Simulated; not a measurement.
C2H6BeS2⁺, that is Be(SMe)2 with one electron fewer. The state is a doublet with charge 1. Geometry PBE-D4/def2-SVP, that of the neutral singlet; atoms count from 1.

```
atom    x (Å)    y (Å)    z (Å)
 Be1  -0.2698  -0.9838  -0.1924
  S2  -0.1540  -1.3864   1.6657
  C3  -1.0702   0.0355   2.4159
  H4  -0.7082   1.0085   2.0353
  H5  -0.8858  -0.0079   3.5059
  H6  -2.1574  -0.0570   2.2353
  S7  -0.3895  -0.5940  -2.0530
  C8   1.1759   0.3499  -2.3406
  H9   1.3059   1.1689  -1.6091
 H10   1.0999   0.7894  -3.3530
 H11   2.0531  -0.3231  -2.3101
```

Estimate the Mulliken populations from the PBE0/def2-TZVP orbitals of the program.


| atom | charge (e) | spin (α − β) |
| --- | --- | --- |
| Be1 | 0.24 | -0.01 |
| S2 | 0.16 | 0.48 |
| C3 | -0.37 | -0.01 |
| H4 | 0.19 | 0.02 |
| H5 | 0.21 | 0.00 |
| H6 | 0.20 | 0.02 |
| S7 | 0.16 | 0.48 |
| C8 | -0.37 | -0.01 |
| H9 | 0.19 | 0.02 |
| H10 | 0.21 | 0.00 |
| H11 | 0.20 | 0.02 |
Mulliken values and Mayer orders depend strongly on the basis.

Where does the spin sit?

Summed by element: Be -0.01, S 0.96, C -0.03, H 0.07, of 1 unpaired in all. Largest on single atoms: S7 0.48, S2 0.48, H11 0.02.

And the Mayer bond orders between bonded heavy atoms (over 0.3)?

Be1–S2 1.23 (1.90 Å); Be1–S7 1.23 (1.90 Å); S2–C3 0.98 (1.85 Å); S7–C8 0.98 (1.85 Å). Values over 0.3 also appear between atoms too far apart for a bond (S2–S7 0.33 at 3.81 Å); they arise where an orbital or an unpaired electron spreads over both atoms.
